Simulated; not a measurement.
Ideal-gas functions of CH$_{3}$AlClFSi, SMILES `[F][Al]1[CH2][SiH]1Cl` at 400 K and 1 bar, from a frequency run at PBE0-D4/def2-TZVP.

Molar mass 124.55 g/mol, point group C1 (symmetry number 1), electronic degeneracy 1, moments of inertia 65.572, 502.795, 529.419 u Å². Harmonic wavenumbers (cm⁻¹, unscaled): 79, 143, 160, 197, 343, 406, 477, 574, 612, 727, 757, 856, 874, 914, 1353, 2211, 2967, 3148.

Use S(trans) = R[1.5 ln M + 2.5 ln T − 1.1517]; rotational temperatures θ = 24.2544 K / I; S(rot) = R[ln(√π/σ · √(T³/θAθBθC)) + 1.5]; for each mode x = 1.438777 ν̃/T, S = R[x/(eˣ − 1) − ln(1 − e⁻ˣ)] and H = RT x/(eˣ − 1); 1 cm⁻¹ = 0.0119627 kJ/mol; R = 8.31446 J/(mol·K).

Problem. By hand: the entropy, in J/(mol·K).

Solution. Translation 175.1. Rotation: θ = 0.3699, 0.0482, 0.0458 K, giving 121.5. Vibration, mode by mode: 18.80, 13.93, 13.02, 11.35, 7.08, 5.87, 4.78, 3.62, 3.25, 2.35, 2.16, 1.63, 1.54, 1.38, 0.38, 0.03, 0.00, 0.00, in all 91.2. Electronic 0.0. Sum 387.8 J/(mol·K).

Problem. By hand: H − E and G − E in kJ/mol, counted from the electronic energy.

Solution. Zero-point energy ½ × 16798 × 0.0119627 = 100.5; thermal vibration 19.3; translation, rotation and pV give 4 RT = 13.3. H − E = 133.1 kJ/mol, and G − E = 133.1 − 400 × 387.8/1000 = -22.0 kJ/mol.

Vibration gives 24 % of the entropy, 32.7 J/(mol·K) of it from the modes under 150 cm⁻¹: soft modes count most, and the harmonic formula is weakest for them. The sum counts one conformer and one mirror image; others add a mixing term.

Wall-clock times of runs on this molecule (8 atoms): PBE0-D4/def2-TZVP relaxation, 15 s; PBE0-D4/def2-TZVP vibrational analysis, 70 s. They ran on 2 threads of AMD EPYC 9R45. The hosts were shared with other jobs. The program was a development build.
